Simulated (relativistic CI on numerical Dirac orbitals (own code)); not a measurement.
Energy levels of Rg LVII

Calculated at this level of theory: Dirac-Coulomb-Breit CI, orbitals from a KLI potential per configuration, QED by a radiative potential, unscaled Slater integrals (own radial code, finite nucleus).

Configuration list (outside the closed core [Ar] 3d10): 4s²4p⁶4d¹⁰4f⁹, 4s²4p⁶4d⁹4f¹⁰, 4s²4p⁶4d⁸4f¹¹, 4s²4p⁶4d¹⁰4f⁸5s, 4s²4p⁵4d¹⁰4f¹⁰, 4s²4p⁶4d¹⁰4f⁷5s², 4s²4p⁶4d¹⁰4f⁸5p, 4s²4p⁶4d¹⁰4f⁸5d, 4s4p⁶4d¹⁰4f¹⁰, 4p⁶4d¹⁰4f¹¹, 4s4p⁵4d¹⁰4f¹¹, 4p⁶4d¹⁰4f⁹5s². Levels of other configurations are missing.

The lowest level is 4s²4p⁶4d¹⁰4f⁹ ⁴I°15/2, with 39 % of that term; Hund's rules for 4s²4p⁶4d¹⁰4f⁹ give ⁶H° with J = 15/2, of which the calculation keeps J, while another term leads.

| No. | Configuration | Term | J | E (eV) | % | Next component (%) | Lifetime (s) |
| --- | --- | --- | --- | --- | --- | --- | --- |
| 1 | 4s²4p⁶4d¹⁰4f⁹ | ⁴I° | 15/2 | 0.0000 | 39 | 26 ⁶H° |  |
| 2 | 4s²4p⁶4d¹⁰4f⁹ | ⁴F° | 9/2 | 5.1084 | 33 | 25 ²G° |  |
| 3 | 4s²4p⁶4d¹⁰4f⁹ | ⁴G° | 11/2 | 7.4054 | 39 | 24 ²H° | 2.96e+00 |
| 4 | 4s²4p⁶4d¹⁰4f⁹ | ²P° | 3/2 | 9.4034 | 28 | 23 ⁴D° |  |
| 5 | 4s²4p⁶4d¹⁰4f⁹ | ²D° | 5/2 | 16.4725 | 29 | 23 ²F° | 4.28e-02 |
| 6 | 4s²4p⁶4d¹⁰4f⁹ | ²F° | 7/2 | 19.8854 | 31 | 22 ⁴D° | 1.43e-01 |
| 7 | 4s²4p⁶4d¹⁰4f⁹ | ⁶H° | 13/2 | 34.9455 | 50 | 33 ⁴I° | 1.31e-06 |
| 8 | 4s²4p⁶4d¹⁰4f⁹ | ⁶H° | 15/2 | 36.1202 | 41 | 23 ²L° | 1.64e-06 |
| 9 | 4s²4p⁶4d¹⁰4f⁹ | ⁶F° | 11/2 | 38.6974 | 37 | 31 ⁴G° | 2.95e-06 |
| 10 | 4s²4p⁶4d¹⁰4f⁹ | ⁴F° | 7/2 | 39.3038 | 34 | 25 ⁴G° | 1.34e-06 |
| 11 | 4s²4p⁶4d¹⁰4f⁹ | ⁶F° | 9/2 | 39.9933 | 25 | 24 ⁴G° | 1.39e-06 |
| 12 | 4s²4p⁶4d¹⁰4f⁹ | ⁴K° | 17/2 | 40.7770 | 46 | 24 ⁴L° | 7.01e-06 |
| 13 | 4s²4p⁶4d¹⁰4f⁹ | ⁴M° | 21/2 | 41.7568 | 51 | 40 ²N° |  |
| 14 | 4s²4p⁶4d¹⁰4f⁹ | ⁴L° | 19/2 | 42.0755 | 48 | 29 ²M° | 6.76e-02 |
| 15 | 4s²4p⁶4d¹⁰4f⁹ | ⁴D° | 1/2 | 42.1274 | 53 | 20 ⁶F° | 1.51e-06 |
| 16 | 4s²4p⁶4d¹⁰4f⁹ | ⁴D° | 5/2 | 43.0994 | 43 | 23 ⁶F° | 2.24e-06 |
| 17 | 4s²4p⁶4d¹⁰4f⁹ | ⁴H° | 13/2 | 45.4262 | 33 | 25 ²I° | 5.79e-06 |
| 18 | 4s²4p⁶4d¹⁰4f⁹ | ²I° | 11/2 | 45.9940 | 25 | 24 ⁴G° | 2.22e-06 |
| 19 | 4s²4p⁶4d¹⁰4f⁹ | ²H° | 9/2 | 46.3790 | 26 | 22 ⁴F° | 2.05e-06 |
| 20 | 4s²4p⁶4d¹⁰4f⁹ | ⁴G° | 5/2 | 47.5684 | 26 | 18 ⁴P° | 1.76e-06 |
| 21 | 4s²4p⁶4d¹⁰4f⁹ | ⁴P° | 3/2 | 48.0143 | 31 | 21 ⁴F° | 1.87e-06 |
| 22 | 4s²4p⁶4d¹⁰4f⁹ | ²K° | 15/2 | 48.1997 | 43 | 21 ⁴I° | 1.55e-04 |
| 23 | 4s²4p⁶4d¹⁰4f⁹ | ²F° | 7/2 | 49.3487 | 34 | 15 ⁴D° | 1.09e-05 |
| 24 | 4s²4p⁶4d¹⁰4f⁹ | ²H° | 9/2 | 49.3593 | 38 | 32 ²G° | 2.41e-05 |
| 25 | 4s²4p⁶4d¹⁰4f⁹ | ²D° | 3/2 | 50.4394 | 38 | 25 ⁴F° | 1.70e-05 |
| 26 | 4s²4p⁶4d¹⁰4f⁹ | ²F° | 5/2 | 50.6205 | 34 | 22 ²D° | 1.12e-05 |
| 27 | 4s²4p⁶4d¹⁰4f⁹ | ⁴G° | 7/2 | 51.7853 | 26 | 15 ²F° | 2.81e-06 |
| 28 | 4s²4p⁶4d¹⁰4f⁹ | ²H° | 11/2 | 52.2908 | 38 | 18 ⁴I° | 1.74e-05 |
| 29 | 4s²4p⁶4d¹⁰4f⁹ | ²I° | 13/2 | 53.1528 | 42 | 16 ⁴H° | 5.80e-06 |
| 30 | 4s²4p⁶4d¹⁰4f⁹ | ²L° | 17/2 | 57.3282 | 45 | 24 ⁴K° | 1.82e-04 |
| 31 | 4s²4p⁶4d¹⁰4f⁹ | ²G° | 7/2 | 58.3806 | 26 | 20 ²F° | 3.45e-06 |
| 32 | 4s²4p⁶4d¹⁰4f⁹ | ²H° | 11/2 | 58.9303 | 34 | 21 ⁴H° | 1.56e-05 |
| 33 | 4s²4p⁶4d¹⁰4f⁹ | ²I° | 13/2 | 59.4363 | 29 | 28 ²K° | 2.98e-05 |
| 34 | 4s²4p⁶4d¹⁰4f⁹ | ⁴G° | 9/2 | 60.2548 | 39 | 23 ⁴F° | 3.44e-06 |
| 35 | 4s²4p⁶4d¹⁰4f⁹ | ²K° | 15/2 | 61.8062 | 40 | 29 ⁴K° | 6.25e-05 |
| 36 | 4s²4p⁶4d¹⁰4f⁹ | ²H° | 9/2 | 62.4759 | 38 | 25 ²G° | 2.71e-05 |
| 37 | 4s²4p⁶4d¹⁰4f⁹ | ⁴F° | 7/2 | 63.0358 | 29 | 22 ⁴D° | 8.47e-06 |
| 38 | 4s²4p⁶4d¹⁰4f⁹ | ⁴D° | 5/2 | 63.2160 | 33 | 22 ⁴P° | 5.09e-06 |
| 39 | 4s²4p⁶4d¹⁰4f⁹ | ⁴P° | 3/2 | 63.5934 | 24 | 22 ⁴D° | 2.08e-06 |
| 40 | 4s²4p⁶4d¹⁰4f⁹ | ²F° | 5/2 | 64.1275 | 35 | 17 ⁴F° | 2.84e-06 |
| 41 | 4s²4p⁶4d¹⁰4f⁹ | ²I° | 11/2 | 66.5331 | 31 | 26 ²H° | 6.05e-05 |
| 42 | 4s²4p⁶4d¹⁰4f⁹ | ²I° | 13/2 | 68.1166 | 45 | 30 ⁴I° | 2.29e-05 |
| 43 | 4s²4p⁶4d¹⁰4f⁹ | ²P° | 3/2 | 68.5798 | 22 | 20 ²D° | 1.16e-05 |
| 44 | 4s²4p⁶4d¹⁰4f⁹ | ²P° | 1/2 | 70.8628 | 55 | 42 ⁴D° | 9.75e-05 |
| 45 | 4s²4p⁶4d¹⁰4f⁹ | ²G° | 7/2 | 72.6007 | 47 | 23 ⁴F° | 1.61e-05 |

Energies count from the lowest computed level; ° marks odd parity; lifetimes are radiative, by E1, M1, E2, M2 decay to levels of this space only; some are left blank where a channel outside the calculation adds to the decay or the decay crosses a small, uncertain gap.

The mean weight of the leading LS term, summed over parents, in these 45 levels is 36 %, and that of the leading jj configuration (from the same eigenvectors) 95 %, so jj coupling describes them better and the LS labels are nominal.

At this charge energies of transitions that change n are usually good to better than 1 %, and those within a shell (Δn = 0) to a few per cent.

LS names give the leading component of a level, which can be under half, so a name can repeat, a term be missing and a line seem to break the LS rules.

The calculation behind this took 15 s (wall time) on one thread (processor not recorded).
